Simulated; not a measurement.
Reaction (ligand exchange at the Si–C bond): `N=CC([SiH3])Cl` + `OC(F)(F)F` → `FC(F)(F)O[SiH3]` + `N=CCCl`

Computed with an electronic-structure code on PBE0-D4/def2-TZVP structures; ΔE is electronic, products minus reactants. CCSD(T)/CBS is the MP2 limit (def2-TZVPP, def2-QZVPP) plus CCSD(T) − MP2 in def2-TZVPP, frozen cores. DFT in def2-TZVPP. B3LYP here is the variant with VWN-RPA as its local correlation; programs differ in this. One conformer a species, not always the lowest.

`N=CC([SiH3])Cl`:

```xyz
11

N    -0.794   -1.597    1.415
C    -0.243   -1.306    0.318
C    -0.476   -0.073   -0.495
Si    0.846    1.250   -0.145
Cl   -0.404   -0.446   -2.247
H    -1.488   -0.896    1.684
H     0.515   -1.987   -0.079
H    -1.469    0.334   -0.295
H     0.741    1.644    1.284
H     2.179    0.663   -0.418
H     0.593    2.416   -1.023
```

`OC(F)(F)F`:

```xyz
6

O    -0.251    0.046    1.061
C    -0.052   -0.159   -0.249
F    -0.440    0.887   -0.992
F    -0.749   -1.218   -0.618
F     1.238   -0.375   -0.540
H     0.255    0.819    1.338
```

`FC(F)(F)O[SiH3]`:

```xyz
9

F     0.094   -1.788    1.076
C    -0.690   -0.724    0.869
F    -1.496   -1.030   -0.164
F    -1.450   -0.565    1.944
O     0.018    0.376    0.642
Si    0.730    0.829   -0.809
H    -0.311    1.318   -1.741
H     1.448   -0.328   -1.390
H     1.657    1.912   -0.426
```

`N=CCCl`:

```xyz
8

N    -1.412    0.244    0.874
C    -0.241   -0.190    0.744
C     0.669   -0.103   -0.447
Cl   -0.051    0.732   -1.830
H    -1.717    0.705    0.012
H     0.219   -0.709    1.592
H     0.949   -1.107   -0.771
H     1.584    0.428   -0.175
```

```
  level  ΔE (kJ/mol)
  B3LYP       -102.4
LC-ωPBE        -97.1
```

**Question.** What does CCSD(T)/CBS give? (Best estimate.)

**Answer.** Computed: -96.4 kJ/mol. The listed levels differ from it by -6.0, -0.7 kJ/mol.

Largest T1 diagnostic among the species: 0.012.

From BLYP to BHLYP (50 % exact exchange), in def2-TZVPP and without D4, ΔE moves by −10.6 kJ/mol. Leaving LDA and LC-ωPBE aside and taking each functional with its dispersion term where it has one, the values, not all of them listed here, spread over 23.5 kJ/mol, from BHLYP-D4 to revPBE-D4. At CCSD(T), def2-SVP lies +8.6 kJ/mol from the extrapolated value and def2-TZVPP +0.6 kJ/mol.

CCSD(T)/CBS has its own doubt, a few kJ/mol and more with outer-core shells, so smaller differences from it don't rank the levels.

Wall times of runs on species here (6 to 11 atoms): revPBE-D4/def2-TZVPP single point (4 runs), 1.3 to 2.5 s each; LC-wPBE/def2-TZVPP single point (2 runs), 2.4 to 3.2 s each; PBE0-D4/def2-TZVPP single point (4 runs), 1.6 to 3.9 s each; CCSD(T)/def2-SVP single point (4 runs), 2.1 to 6.5 s each; PBE0-D4/def2-TZVP relaxation (4 runs), 16 to 48 s each; PBE0-D4/def2-TZVP vibrational analysis (4 runs), 60 s to 3.1 min each. They ran on 2 to 4 threads of Arm Neoverse V1 or Arm Neoverse V2 (where recorded). Some hosts were shared, and the program was a development build.
